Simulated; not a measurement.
The numbers below are computed, except where a source is named.
Mn11+, 14 electrons, occupied as [He] 2s2 2p5.5 3s2 3p2 3d0.5 (fractional occupations, a model configuration). Code: a radial shooting solver on a logarithmic mesh with Libxc functionals. Model: Dirac Kohn-Sham, OLYP, spin-unpolarised, spherical densities, finite nucleus; open shells fill j = l - 1/2 first; Fermi nuclear charge, rms radius 3.7057 fm.

Normalised radial functions P(r) = r R(r) (large component), r in bohr:

r,2s1/2,2p3/2
0.002521,0.1875,0.0030
0.003154,0.2299,0.0047
0.003946,0.2808,0.0073
0.004976,0.3434,0.0114
0.006225,0.4143,0.0176
0.007788,0.4956,0.0270
0.009744,0.5864,0.0411
0.01219,0.6842,0.0623
0.01525,0.7840,0.0938
0.01908,0.8770,0.1398
0.02387,0.9500,0.2060
0.0301,0.9845,0.3033
0.03766,0.9533,0.4327
0.04712,0.8309,0.6040
0.05895,0.5917,0.8209
0.07375,0.2210,1.0799
0.09226,-0.2720,1.3652
0.1154,-0.8419,1.6445
0.1444,-1.4003,1.8672
0.1821,-1.8387,1.9736
0.2278,-2.0079,1.9036
0.285,-1.8704,1.6489
0.3566,-1.4726,1.2522
0.4461,-0.9602,0.8108
0.5582,-0.5041,0.4338
0.6983,-0.2038,0.1831
0.8736,-0.0597,0.0574
1.102,-0.0109,0.0116
1.378,-0.0013,0.0016
1.724,-0.0001,0.0001
2.157,0.0000,0.0000

2s1/2: eigenvalue -1056.5 eV, 1 radial node at r = 0.0820 bohr, <r> = 0.275 bohr, 90 % of the charge inside 0.425 bohr. 2p3/2: eigenvalue -943.73 eV, 0 radial nodes, <r> = 0.243 bohr, 90 % of the charge inside 0.397 bohr.

The calculation behind this took 0.08 s of wall time on one thread of Arm Neoverse V2. The host was shared with other jobs.
